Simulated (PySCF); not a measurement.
A calculated (UHF, PySCF 2.14, cc-pVDZ-X2C, the spin-free X2C one-electron Hamiltonian (Gaussian nucleus)) atom or ion has these occupied shells.

| shell | electrons | orbital energy (eV) | rms radius, mean of both spins (bohr) |
| --- | --- | --- | --- |
| 1s α | 1 | -146317.5 | 0.0131 |
| 1s β | 1 | -146317.5 | 0.0131 |
| 2s α | 1 | -28581.0 | 0.0534 |
| 2s β | 1 | -28581.0 | 0.0534 |
| 2p α | 3 | -23163.4 | 0.0517 |
| 2p β | 3 | -23163.4 | 0.0517 |
| 3s α | 1 | -7530.6 | 0.137 |
| 3s β | 1 | -7530.3 | 0.137 |
| 3p α | 3 | -6036.9 | 0.144 |
| 3p β | 3 | -6036.6 | 0.144 |
| 3d α | 5 | -4800.8 | 0.133 |
| 3d β | 5 | -4800.4 | 0.133 |
| 4s α | 1 | -2077.7 | 0.292 |
| 4s β | 1 | -2077.5 | 0.292 |
| 4p α | 3 | -1582.7 | 0.317 |
| 4p β | 3 | -1582.5 | 0.317 |
| 4d α | 5 | -1109.2 | 0.332 |
| 4d β | 5 | -1109.0 | 0.332 |
| 4f α | 7 | -648.71 | 0.322 |
| 4f β | 7 | -648.26 | 0.322 |
| 5s α | 1 | -507.05 | 0.593 |
| 5s β | 1 | -505.99 | 0.593 |
| 5p α | 3 | -345.44 | 0.670 |
| 5p β | 3 | -344.00 | 0.670 |
| 5d α | 5 | -179.28 | 0.784 |
| 5d β | 5 | -177.16 | 0.784 |
| 6s α | 1 | -88.329 | 1.33 |
| 6s β | 1 | -87.331 | 1.33 |
| 6p α | 3 | -47.317 | 1.66 |
| 6p β | 3 | -46.633 | 1.66 |
| 5f α | 7 | -28.258 | 1.17 |
| 5f β | 6 | -27.244 | 1.17 |

Problem. Name the element and its charge.

Solution. Md²⁺ (mendelevium, charge +2), in [Rn] 5f13, 2F determinant.
